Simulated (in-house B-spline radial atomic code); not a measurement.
A calculation on Po³⁺: its settings, and results tabulated from the run. Level of theory: scalar-relativistic (X2C) B3LYP, spin-polarised, spherical fractional occupations, Fermi nucleus of rms radius 5.5628 fm; calculated with a radial B-spline atomic code at the basis-set limit.

Command:
```bash
python run_scf.py task.json out
```
Settings (nuclear radius in fm, mass in u):
```
Z                84
configuration    [Xe] 4f14 5d10 6s2 6p1
hamiltonian      x2c
method           b3lyp
spin_polarised   True
nucleus          fermi
rms_radius       5.5628
atomic_mass      208.98243
speed_of_light   137.035999084
```

Output (hartree, bohr):
```
 radial grid: 77 intervals, B-splines of order 8, outer radius 51.8919 bohr

 iter        energy (Eh)    residual
    1      -22194.830579    9.34e-01
    2      -22196.199248    7.92e-02
    3      -22196.335470    2.65e-02
    4      -22196.347012    1.18e-02
    5      -22196.348023    2.54e-03
    6      -22196.348196    6.39e-04
    7      -22196.348204    3.33e-05
    8      -22196.348204    1.04e-05
    9      -22196.348204    3.22e-07

 total energy                    -22196.34820
 kinetic                           26077.9210
 electron-nucleus                 -56307.5391
 Hartree                            8445.0465
 exact exchange                      -81.0268
 exchange-correlation               -330.7499

 orbital      occ     eigenvalue          <r>       <r^2>       <1/r>       r_max
 1s up      1.000     -3419.3672    0.0146549 0.000305759     118.563    0.008454
 1s down    1.000     -3419.3662    0.0146549 0.000305759     118.563    0.008454
 2s up      1.000      -619.1122    0.0644576  0.00498919     28.0345     0.05505
 2s down    1.000      -619.1118    0.0644576  0.00498919     28.0345     0.05505
 2p up      3.000      -531.3786    0.0589631  0.00427183     21.9632     0.04548
 2p down    3.000      -531.3778    0.0589632  0.00427184     21.9632     0.04548
 3s up      1.000      -151.6585     0.168084    0.032473     10.0098       0.156
 3s down    1.000      -151.6578     0.168084    0.032473     10.0097       0.156
 3p up      3.000      -126.4634     0.170045   0.0336561     8.41943       0.156
 3p down    3.000      -126.4625     0.170045   0.0336562      8.4194       0.156
 3d up      5.000      -100.1427     0.155071   0.0281458      7.7291      0.1274
 3d down    5.000      -100.1421     0.155071   0.0281458     7.72911      0.1274
 4s up      1.000       -36.3962     0.370064    0.154716     4.18516      0.3502
 4s down    1.000       -36.3950     0.370064    0.154716     4.18512      0.3502
 4p up      3.000       -28.0599     0.394049    0.176572     3.60264       0.369
 4p down    3.000       -28.0585     0.394049    0.176572      3.6026       0.369
 4d up      5.000       -18.2534     0.414242    0.197977     3.20236      0.3753
 4d down    5.000       -18.2523     0.414229    0.197964     3.20244      0.3753
 5s up      1.000        -7.5632     0.811551    0.737427     1.73852      0.7548
 5s down    1.000        -7.5596     0.811626     0.73753     1.73824      0.7549
 5p up      3.000        -5.1513     0.919158    0.951228     1.46534      0.8381
 5p down    3.000        -5.1477     0.919016    0.950741     1.46529      0.8383
 4f up      7.000        -7.6455     0.428958    0.218879     2.81349      0.3349
 4f down    7.000        -7.6444     0.428936    0.218855      2.8136      0.3349
 5d up      5.000        -2.3598      1.16489      1.5572     1.12529      0.9971
 5d down    5.000        -2.3535      1.16093     1.54519     1.12851      0.9965
 6s up      1.000        -1.6591       1.9409     4.20484    0.670739       1.753
 6s down    1.000        -1.6237      1.93519     4.18483    0.674416       1.745
 6p up      1.000        -1.1153      2.37447     6.30224     0.53359       2.122
```

Cost of the run: 0.76 s on 1 thread of Arm Neoverse V1 (shared host).

Caution: exact exchange at fractional occupations of open shells leaves self-interaction of up to several eV.

One-electron X2C: radii and densities carry no picture-change correction, so inner-shell <1/r> comes out high (for 1s by about 2 % at Z = 33, 5 % at 54, 10 % at 75, 30 % at 118) and <r> low.
